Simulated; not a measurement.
Reaction (formal exchange of groups at the Se–Si bond): `O[SiH2][Se][SiH3]` + CH₄ → `C[Se][SiH2]O` + SiH₄

Gas-phase electronic energies from the program, PBE0-D4/def2-TZVP geometries. CBS: MP2 limit from def2 TZ/QZ plus the TZ coupled-cluster correction, frozen cores. This one scheme is used for every species. For Se outer-core shells are correlated without core-valence functions, which leaves a few kJ/mol of doubt a bond. Scalar relativity is left out up to krypton. One conformer a species, not always the lowest.

```
            species  MP2/def2-QZVPP energy (Eh)
`O[SiH2][Se][SiH3]`                 -3057.40416
                CH₄                   -40.42633
     `C[Se][SiH2]O`                 -2806.36080
               SiH₄                  -291.42099
```

Task: Work out ΔE.

Result: ΔE = (-2806.36080) + (-291.42099) − (-3057.40416) − (-40.42633) = 0.04870 Eh = +1.33 eV. CCSD(T)/CBS gives +1.29 eV.

Largest T1 diagnostic among the species: 0.011.

From PBE to PBE0 (25 % exact exchange), in def2-TZVPP and without D4, ΔE moves by +0.04 eV. The D4 term adds +0.04 eV with B3LYP and +0.02 eV with PBE0; it sums over pairs of atoms, weighted by their polarisabilities, and B3LYP, whose exchange is more repulsive, gets the larger term.

B3LYP here is the variant with VWN-RPA as its local correlation; programs differ in this.

Wall-clock times of runs on species here (5 to 10 atoms): PBE0-D4/def2-TZVPP single point (4 runs), 0.25 to 2.7 s each; CCSD(T)/def2-TZVPP single point (4 runs), 0.55 s to 2 min each. They ran on 2 to 4 threads of Arm Neoverse V2 or Intel Xeon at 2.6 GHz (where recorded). Some hosts were shared with other jobs. The program was a development build.
